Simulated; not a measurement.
Q: Ra II, 87 electrons, occupied as [Xe] 4f14 5d10 6s1 6p6 7s1 6d1 (not the ground configuration). All-electron calculation, scalar-relativistic Kohn-Sham, SCAN, spin-polarised, spherical densities, finite nucleus; open shells are filled with parallel spins first (spin-orbit coupling, left out, can overturn this in heavy ions); meta-GGA in the generalised Kohn-Sham scheme; Fermi nuclear charge, rms radius 5.7211 fm. Program: a radial shooting solver on a logarithmic mesh with Libxc functionals. Some entries of the table are withheld. Estimate them.

orbital  occ.  eigenvalue (eV)  <r> (bohr)  <1/r> (bohr^-1)
1s up       1        -104248.1     0.01456            113.5
1s down     1        -104248.0     0.01456            113.5
2s up       1        -19201.94     0.06118            26.75
2s down     1        -19201.87     0.06118            26.75
2p up       3        -16183.78     0.05639            22.83
2p down     3        -16183.70     0.05639            22.83
3s up       1        -4786.338      0.1577            9.895
3s down     1        -4786.298      0.1577            9.895
3p up       3        -3934.405      0.1610            8.779
3p down     3        -3934.356      0.1610            8.779
3d up       5        -3140.673      0.1464            8.176
3d down     5        -3140.606      0.1464            8.176
4s up       1        -1190.056      0.3437            4.292
4s down     1        -1190.003      0.3437            4.292
4p up       3        -910.1328      0.3683            3.819
4p down     3        -910.0824      0.3683            3.819
4d up       5        -609.4141      0.3841            3.445
4d down     5        -609.3278      0.3841            3.445
4f up       7        -285.6511      0.3878            3.086
4f down     7        -285.5173      0.3877            3.086
5s down     1        -256.5284      0.7333            1.882
5s up       1        -256.3738      0.7327            1.884
5p down     3        -173.1171      0.8249              (1)
5p up       3        -172.9636      0.8251              (2)
5d up       5         -80.6649      0.9932            1.325
5d down     5         -80.4289      0.9902            1.329
6s up       1         -44.8894       1.656           0.7883
6p up       3              (3)       2.044           0.6290
6p down     3              (4)       2.027           0.6323
7s up       1          -9.2060       3.980           0.3178
6d up       1          -7.8882       3.243           0.3898

A: 
(1) 5p down <1/r> (bohr^-1): 1.632
(2) 5p up <1/r> (bohr^-1): 1.632
(3) 6p up eigenvalue (eV): -25.5910
(4) 6p down eigenvalue (eV): -24.5214

The run behind this needed 0.37 s (wall time) on one thread (processor not recorded).
